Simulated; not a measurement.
Input:

Input:
```yaml
crystal:
  periodic: [false, false, false]
  atoms:
    - {symbol: Cu, position_ang: [0.00000000, 0.00000000, 0.00000000]}
    - {symbol: Br, position_ang: [0.00000000, 0.00000000, 2.29911170]}
    - {symbol: Br, position_ang: [-0.00000000, -0.00000000, -2.29911170]}
basis:
  gaussian:
    orbitals: def2-TZVPP
total_charge: -1
magnetization: {spin_polarized: false}
correlation: {method: ccsd_t, electrons: outside_noble_gas}
```

**Question.** Predict the final energy.

**Answer.** -6784.81821 Eh (CCSD(T)/def2-TZVPP). The basis has 160 functions.
